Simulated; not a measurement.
An input meant for [closo-1-CB4 (H on C)]- (CH5B4⁻) (charge -1, singlet; atoms displaced at random, 0.15 Å in each coordinate; with a point charge).

```yaml
crystal:
  periodic: [false, false, false]
  atoms:
    - {symbol: B, position_ang: [0.220987, 0.544908, 0.685941]}
    - {symbol: B, position_ang: [0.627579, -0.916894, -0.162790]}
    - {symbol: B, position_ang: [-0.720214, -0.743073, 0.740970]}
    - {symbol: B, position_ang: [-0.781674, 0.295379, -0.520896]}
    - {symbol: C, position_ang: [0.668299, 0.502064, -0.549545]}
    - {symbol: H, position_ang: [0.134349, 1.444002, 1.788936]}
    - {symbol: Xx, position_ang: [1.440059, -1.313884, -0.344151]}
    - {symbol: H, position_ang: [1.096898, 1.240748, -0.910002]}
    - {symbol: H, position_ang: [-1.473766, -1.326214, 1.405749]}
    - {symbol: H, position_ang: [-1.525550, 0.435881, -1.471341]}
basis:
  gaussian: {orbitals: x2c-TZVPPall, final_grid: {core_spheres: 8, valence_spheres: 7, degree: 23}, point_charges: [{charge: -1.00, position_ang: [4.249, -0.344, 0.087]}]}
total_charge: -1
hamiltonian: {xc: {name: PBEsol}}
scf: {omitted_lower_state_checks: [starts]}
```

```sh
$ dft run in.yaml --threads 2 --pin off --events-out ev --progress --plain --max-ram 4352MiB
```

It prints (some lines left out):

```
Error: YAML parse error: error: line 10 column 16: `Xx` is not an element symbol (H … Og, case-exact)
 8 |     - {symbol: C, position_ang: [0.668299, 0.502064, -0.549545]}
 9 |     - {symbol: H, position_ang: [0.134349, 1.444002, 1.788936]}
10 |     - {symbol: Xx, position_ang: [1.440059, -1.313884, -0.344151]}
11 |     - {symbol: H, position_ang: [1.096898, 1.240748, -0.910002]}
12 |     - {symbol: H, position_ang: [-1.473766, -1.326214, 1.405749]}
```

In this input an element symbol is wrong. The program refused the input.

The calculation behind this (10 atoms in its input) lasted 0.05 s of wall time on 2 threads of Intel Xeon Platinum 8259CL. The host was shared, and the program was a development build.
